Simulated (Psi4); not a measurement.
CH₃AlF₂ (SMILES [CH3][Al]([F])[F]), singlet, geometry from GFN2-xTB (such geometries of metal compounds can be far from the true shape).

The Psi4 input:
```
memory 2 GB

molecule {
0 1
  Al    0.05180306    0.04011766    0.00222470
  C    -1.50805595   -1.16573156   -0.06233932
  H    -1.30669362   -2.03874718   -0.68318980
  H    -2.37664668   -0.64890162   -0.46820696
  H    -1.76055472   -1.53755322    0.93063349
  F     0.01100760    1.60162551   -0.52911869
  F     1.52441362   -0.41295198    0.59199405
}

set basis 6-31g

energy('scf')
print_variables()
```

Q: What does this run give for the total energy, nuclear repulsion energy, number of basis functions, dipole moment?

A: 
```yaml
total_energy: -480.4744 Eh
nuclear_repulsion_energy: 154.8934 Eh
number_of_basis_functions: 46
dipole_moment: 3.24 D
```
